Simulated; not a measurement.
The numbers below are computed, except where a source is named.
All-electron atom: Fr I in [Rn] 7s1 (the NIST ground configuration).

Code: a radial shooting solver on a logarithmic mesh with Libxc functionals. Model: scalar-relativistic Kohn-Sham, PBE, spin-polarised, spherical densities, finite nucleus; open shells are filled with parallel spins first (spin-orbit coupling, left out, can overturn this in heavy ions); Fermi nuclear charge, rms radius 5.6951 fm; hard spherical wall at 8 bohr.

Energy parts (eV):
part                       energy
total                  -659831.94
kinetic                 758992.67
electron-nucleus      -1656917.18
Hartree                 249732.96
exchange-correlation    -11640.38

Orbitals (lengths in bohr, moments of r in powers of bohr; <r^-3> diverges for s and p1/2; r(90%) holds 90 % of the orbital's charge):
orbital  occ.  eigenvalue (eV)  r(90%)  <r^-3>
1s up       1        -101307.9  0.0273       -
1s down     1        -101307.9  0.0273       -
2s up       1        -18534.52  0.0970       -
2s down     1        -18534.51  0.0970       -
2p up       3        -15675.13  0.0934   37590
2p down     3        -15675.13  0.0934   37590
3s up       1        -4571.486   0.236       -
3s down     1        -4571.483   0.236       -
3p up       3        -3765.145   0.245    8921
3p down     3        -3765.143   0.245    8921
3d up       5        -3003.004   0.230    1039
3d down     5        -3003.001   0.230    1039
4s up       1        -1105.281   0.501       -
4s down     1        -1105.277   0.501       -
4p up       3        -841.2220   0.542    2270
4p down     3        -841.2173   0.542    2270
4d up       5        -554.5198   0.580   237.7
4d down     5        -554.5144   0.580   237.7
4f up       7        -243.3113   0.622   51.09
4f down     7        -243.3057   0.622   51.09
5s up       1        -220.6433    1.06       -
5s down     1        -220.6340    1.06       -
5p up       3        -142.6759    1.21   484.6
5p down     3        -142.6630    1.21   484.6
5d up       5         -56.7568    1.52   38.26
5d down     5         -56.7334    1.52   38.27
6s up       1         -27.5696    2.54       -
6s down     1         -27.5181    2.53       -
6p up       3         -11.4554    3.36   59.27
6p down     3         -11.3097    3.32   60.34
7s up       1          -1.2099    6.02       -
7s down     0          -0.5543    5.97       -
6d up       0           0.9919    5.80   1.439
6d down     0           1.5518    5.71   1.583
7p up       0           2.0313    6.45   13.33
7p down     0           2.7186    6.41   13.22

The highest occupied level is 7s up at -1.210 eV. Spin moment in Bohr magnetons: 1. Summed over all electrons, <r^2> = 87.62 bohr^2, which gives a Langevin (diamagnetic) susceptibility term of -69.4 x 10^-6 cm^3/mol.

Timing: the run behind this took 0.4 s of wall time on one thread (processor not recorded).
